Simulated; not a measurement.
All-electron atom: Ac in [Rn] 6d1 7s2. Calculated with a radial shooting solver on a logarithmic mesh with Libxc functionals: Dirac Kohn-Sham, RPBE, spin-unpolarised, spherical densities, point nucleus; open shells fill j = l - 1/2 first.

Radial electron density D(r) = 4 pi r^2 rho(r):

r (bohr),D(r) (e/bohr)
0.002045,47.95
0.0024,57.38
0.002817,67.91
0.003305,79.36
0.003879,91.36
0.004552,103.4
0.005342,114.7
0.006268,124.4
0.007415,131.8
0.008702,135.4
0.01021,135.2
0.01198,131.7
0.01406,126.2
0.0165,121.1
0.01937,119.3
0.02273,123.3
0.02667,134.1
0.0313,149.2
0.03673,163.6
0.04345,170.9
0.05099,166.3
0.05983,153.0
0.07021,140.1
0.0824,137.9
0.09669,148.7
0.1135,162.2
0.1332,161.8
0.1563,141.1
0.1834,113.0
0.2169,98.69
0.2546,105.8
0.2987,116.0
0.3506,109.0
0.4114,83.95
0.4828,57.07
0.5665,41.54
0.6648,36.06
0.7802,32.00
0.9156,25.13
1.074,17.56
1.271,11.98
1.492,9.070
1.75,7.055
2.054,5.085
2.41,3.298
2.829,2.051
3.319,1.362
3.895,0.9870
4.571,0.7006
5.364,0.4320
6.346,0.2121
7.447,0.08954
8.739,0.03032
10.26,0.007600
12.03,0.001378
14.12,0.0001787

D(r) has 4 maxima, at r = 0.00935, 0.0441, 0.123, 0.308 bohr, and minima at 0.0189, 0.0779, 0.220 bohr, inside which lie 2.05, 10.93, 30.20 electrons.

Run time: the run behind this took 0.28 s of wall time on one thread (processor not recorded).
